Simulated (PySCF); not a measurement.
Computed properties of CH6ClFOSi2, SMILES F[SiH2][Si@](O)(Cl)C

CH₆ClFOSi₂, SMILES C[Si@@](O)(Cl)[SiH2]F. The structure is a stationary point at B3LYP-D3(BJ)/def2-SVP. The structure was generated by enumeration; whether it is a known compound was not checked. The values are those of a single conformer. All values are computed for the isolated molecule unless a solvent is named; none is compared with measurement here.

**Structure.** All 30 harmonic modes at B3LYP-D3(BJ)/def2-SVP (PySCF) are real, so it is a minimum. With heavy atoms numbered as in [CH3:1][Si@@:2]([OH:3])([Cl:4])[SiH2:5][F:6], the shortest bond between them is Si5–F6 at 1.633 Å and the longest Si2–Si5 at 2.342 Å.

**Vibrations.** The strongest infrared lines (harmonic, unscaled, degenerate partners summed) lie at 822 cm⁻¹ (243 km/mol, H 60 %, Si 15 %, O 15 %, C 10 %), 904 cm⁻¹ (233 km/mol, H 42 %, Si 33 %, O 18 %), 2226 cm⁻¹ (127 km/mol, H 96 %). The softest mode is at 44 cm⁻¹ and the zero-point energy is 45.9 kcal/mol.

**Electronic structure.** HF/def2-TZVP (PySCF) places the frontier levels at -11.00 and 2.43 eV, a gap of 13.43 eV, and gives a dipole moment of 3.48 D and a mean polarisability of 71.2 bohr³. PBE/def2-TZVP (PySCF) at the same geometry gives -6.79 and -1.68 eV, so its gap is 8.32 eV narrower. An orbital gap is neither the optical nor the fundamental gap.

**Excitations.** TDDFT-B3LYP/def2-SVPD (PySCF) has S1 at 5.92 eV (210 nm, f = 0.018, weak); the most intense of the 10 singlets computed lies at 6.99 eV (f = 0.08). T1 (TDA) is at 5.33 eV. TDDFT-PBE/def2-SVPD (PySCF) puts S1 at 5.40 eV. No vertical singlet excitation falls in the visible range (under 3.1 eV).

**NMR.** GIAO shifts at PBE0/pcSseg-1 (PySCF) (non-relativistic, atoms alike by connectivity averaged): ¹³C at 8.2 ppm against TMS; ¹H from 0.7 to 5.6 ppm against TMS; ²⁹Si from -2.0 to 26.2 ppm against TMS; ¹⁹F at -273.0 ppm against CFCl3. Without spin–orbit terms, shifts of atoms bonded to Cl or Br come out too high.

**Solvation.** SMD-M06-2X/6-31G* (PySCF) gives -5.1 kcal/mol in water, -7.5 kcal/mol in acetone, -3.9 kcal/mol in n-hexane (1 M in both phases, gas-phase geometry); of these solvents acetone holds the molecule best.
